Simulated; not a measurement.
B₈C⁻. Charge -1, multiplicity 2. Geometry PBE0-D4/def2-SVP, that of the neutral singlet; atoms count from 1.

```xyz
9

C     0.032   -1.680    0.346
B     1.798    0.217    1.057
B     0.003    0.012   -0.001
B     1.201    1.478    0.451
B    -0.038    1.838   -0.375
B     1.192   -1.193    0.961
B    -1.138   -1.518   -0.405
B    -1.796   -0.287   -1.049
B    -1.253    1.133   -0.986
```

The highest occupied level of the charge -1 doublet lies above zero (up to 0.22 eV). By energy differences its removal costs 1.26 eV (vertical, to the charge 0 singlet, at PBE0-D4/def2-TZVPD); a positive level beside a positive removal energy at the same level points to self-interaction error. The structure comes from a short search, and lower isomers may exist.

(1) Estimate the Mulliken populations from the PBE0/def2-TZVPD orbitals of the program.

(2) Where does the spin sit?

(3) And the Mayer bond orders between bonded heavy atoms (over 0.3)?

Results:

(1) 
```
atom  charge (e)  spin (α − β)
  C1        0.45          0.17
  B2       -0.49          0.82
  B3       -0.09         -0.15
  B4       -0.04         -0.19
  B5       -0.31          0.19
  B6        0.01         -0.24
  B7        0.01         -0.25
  B8       -0.50          0.83
  B9       -0.03         -0.19
```
Mulliken values and Mayer orders depend strongly on the basis. With diffuse functions, as here, like atoms can get unlike values, and bond orders can come out too low or too high.

(2) Summed by element: C 0.17, B 0.83, of 1 unpaired in all. Largest on single atoms: B8 0.83, B2 0.82, B7 -0.25.

(3) C1–B3 0.77 (1.73 Å); C1–B6 1.61 (1.40 Å); C1–B7 1.60 (1.40 Å); B2–B4 1.05 (1.52 Å); B2–B6 0.62 (1.54 Å); B3–B4 0.48 (1.95 Å); B3–B5 0.55 (1.86 Å); B3–B6 0.40 (1.95 Å); B3–B7 0.40 (1.95 Å); B3–B9 0.47 (1.95 Å); B4–B5 1.16 (1.53 Å); B5–B9 1.15 (1.53 Å); B7–B8 0.61 (1.54 Å); B8–B9 1.04 (1.52 Å). Values over 0.3 also appear between atoms too far apart for a bond (B2–B3 0.33 at 2.09 Å; B2–B8 0.41 at 4.20 Å; B3–B8 0.32 at 2.10 Å); they arise where an orbital or an unpaired electron spreads over both atoms.
